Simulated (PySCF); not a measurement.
Be(OH)(OMe), CH4BeO2, SMILES [OH][Be][O]C (CAM-B3LYP/def2-SVP optimised geometry):

```
8

Be     0.419    -0.102     0.000
O      1.807    -0.102     0.000
H      2.753    -0.138     0.029
O     -0.969    -0.099    -0.005
C     -2.342    -0.108    -0.005
H     -2.742    -0.869    -0.699
H     -2.746    -0.333     0.999
H     -2.753     0.869    -0.315
```

Computed with CAM-B3LYP/def2-TZVP in PySCF.

Task: What are the frontier orbital energies and the dipole moment?

Result: HOMO-2 -10.74 eV, HOMO-1 -9.34 eV, HOMO -9.34 eV, LUMO 0.48 eV, LUMO+1 2.38 eV; dipole moment 0.29 D.

On the same geometry PBE/def2-TZVP in PySCF gives HOMO-2 -7.47 eV, HOMO-1 -6.31 eV, HOMO -6.31 eV, LUMO -0.68 eV, LUMO+1 0.89 eV; dipole moment 0.34 D.

Meta-Löwdin charges at CAM-B3LYP/def2-TZVP: Be1 1.48, O2 -1.12, H3 0.37, O4 -0.95, C5 -0.08, H6 0.10, H7 0.10, H8 0.10.
